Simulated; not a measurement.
A set of 12 reactions (carbene extrusion), with CCSD(T)/CBS values in kJ/mol:

```
                                                       reaction     ΔE
`C[O][GeH]([F])[SH]` → `[CH2]` (triplet) + `[OH][GeH]([F])[SH]`  379.5
                       `BCB(C)O` → `[CH2]` (triplet) + `BB(C)O`  531.0
                       `C=CCCCl` → `C=CCCl` + `[CH2]` (triplet)  439.7
               `CC#C[SiH2]C` → `CC#C[SiH3]` + `[CH2]` (triplet)  480.2
                           `CB(S)S` → `[CH2]` (triplet) + `SBS`  480.5
  `C[O][Al]([F])[O]C` → `[CH2]` (triplet) + `C[O][Al]([OH])[F]`  367.3
                       `CO[SiH]` → `[CH2]` (triplet) + `O[SiH]`  384.8
                   `COB(Br)Br` → `[CH2]` (triplet) + `OB(Br)Br`  386.2
                           `N[SiH](F)CF` → `[CH]F` + `N[SiH2]F`  383.0
                          `OC(F)[SiH2]S` → `[CH]F` + `O[SiH2]S`  233.0
         `CS[SiH2][GeH3]` → `[CH2]` (triplet) + `S[SiH2][GeH3]`  424.3
               `CB(C)[SiH2]N` → `CB[SiH2]N` + `[CH2]` (triplet)  481.4
```

Isolated molecules relaxed with PBE0-D4/def2-TZVP; ΔE leaves out vibrations. CCSD(T)/CBS is the MP2 limit (def2-TZVPP, def2-QZVPP) plus CCSD(T) − MP2 in def2-TZVPP, frozen cores. This one scheme is used for every species. Functionals use def2-TZVPP. B3LYP here is the variant with VWN-RPA as its local correlation; programs differ in this. Triplets are unrestricted, without spin–orbit coupling. For Br, Ge outer-core shells are correlated without core-valence functions, which leaves a few kJ/mol of doubt a bond. Scalar relativity is left out up to krypton. Each species was taken in one conformer, which may not be the lowest.

Question: Give the mean, mean absolute and largest difference (level minus CCSD(T)/CBS, kJ/mol) for: PBE-D4, r2SCAN-D4, B3LYP-D4, ωB97X-V, ωB97M-V, B2PLYP, PBE, PBE0, B3LYP, HF/def2-TZVPP, MP2/def2-TZVPP, CCSD(T)/def2-TZVPP, HF/def2-QZVPP, MP2/def2-QZVPP. (An estimate is asked.)

Answer: Computed: 
```csv
level,mean,mean absolute,largest
PBE-D4,11.2,11.2,39.0
r2SCAN-D4,-12.8,21.8,30.7
B3LYP-D4,-3.2,5.5,-10.3
ωB97X-V,11.6,11.6,17.1
ωB97M-V,3.8,3.8,6.6
B2PLYP,-7.5,7.5,-11.9
PBE,4.3,5.7,30.5
PBE0,-1.9,10.1,30.2
B3LYP,-14.2,14.2,-21.7
HF/def2-TZVPP,-130.8,130.8,-156.2
MP2/def2-TZVPP,4.1,5.0,18.7
CCSD(T)/def2-TZVPP,-10.2,10.2,-13.6
HF/def2-QZVPP,-130.9,130.9,-156.3
MP2/def2-QZVPP,9.9,9.9,22.8
```

The largest T1 diagnostic in the set is 0.018, for `[CH]F` (customary mark 0.02).

CCSD(T)/CBS is a level of theory with its own doubt, and the functionals carry their triple-zeta basis error, so these figures describe this set and don't rank the functionals.

Wall times of runs on species here (3 to 15 atoms): PBE-D4/def2-TZVPP single point (26 runs), 0.4 to 7.5 s each on 2 to 4 threads; B3LYP-D4/def2-TZVPP single point (26 runs), 0.4 to 13 s each on 2 to 4 threads; wB97X-V/def2-TZVPP single point (26 runs), 0.95 to 21 s each on 2 to 4 threads; wB97M-V/def2-TZVPP single point (26 runs), 1.2 to 31 s each on 2 to 4 threads; PBE0-D4/def2-TZVP relaxation (26 runs), 2.1 s to 3.4 min each on 2 to 4 threads, plus one NVIDIA H100 GPU for one of the runs; PBE0-D4/def2-TZVP vibrational analysis (22 runs), 1.9 s to 4.4 min each on 2 to 4 threads. They ran on various AMD EPYC, Arm Neoverse and Intel Xeon processors (where recorded). Some hosts and some GPUs were shared, and the program was a development build.
